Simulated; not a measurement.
Program: an electronic-structure code. Geometries: PBE0-D4/def2-TZVP. ΔE: electronic, gas phase. CBS: MP2 limit from def2 TZ/QZ plus the TZ coupled-cluster correction, frozen cores. DFT in def2-TZVPP. B3LYP here is the variant with VWN-RPA as its local correlation; programs differ in this. HSE06 is defined as in plane-wave codes. One conformer a species, not always the lowest.

`C=C[CH2][Al]([F])[F]` + `CCO` → `CC[O][Al]([F])[F]` + `C=CC`  (ligand exchange at the Al–C bond)

Is it downhill or uphill in electronic energy at CCSD(T)/CBS, and by how much? (Estimate.)

The calculation gave: Downhill: ΔE = -1.33 eV.

What do these levels give: PBE-D4, B3LYP-D4, HSE06-D4, CAM-B3LYP-D4, r2SCAN0, MP2/def2-TZVPP? (Best estimate.)

The calculation gave: PBE-D4 -1.15, B3LYP-D4 -1.38, HSE06-D4 -1.19, CAM-B3LYP-D4 -1.41, r2SCAN0 -1.26, MP2/def2-TZVPP -1.34 eV.

Largest T1 diagnostic among the species: 0.012.

Leaving LDA and LC-ωPBE aside and taking each functional with its dispersion term where it has one, the values, not all of them listed here, spread over 0.29 eV, from BHLYP-D4 to PBE-D4. LDA lies +0.07 eV from PBE without D4. From BLYP to BHLYP (50 % exact exchange), in def2-TZVPP and without D4, ΔE moves by −0.07 eV. In def2-TZVPP, CCSD(T) changes the Hartree–Fock value by +0.24 eV (the triples alone add +0.05 eV) and MP2 changes it by +0.25 eV.

Wall times of runs on species here (9 to 11 atoms): PBE-D4/def2-TZVPP single point (4 runs), 1.1 to 2.5 s each; BHLYP-D4/def2-TZVPP single point (4 runs), 1.1 to 3.1 s each; B3LYP-D4/def2-TZVPP single point (4 runs), 1.4 to 4.6 s each; CCSD(T)/def2-TZVPP single point (4 runs), 11 s to 3.5 min each. They ran on 2 to 4 threads of Arm Neoverse V2 (where recorded). Some hosts were shared, and the program was a development build.
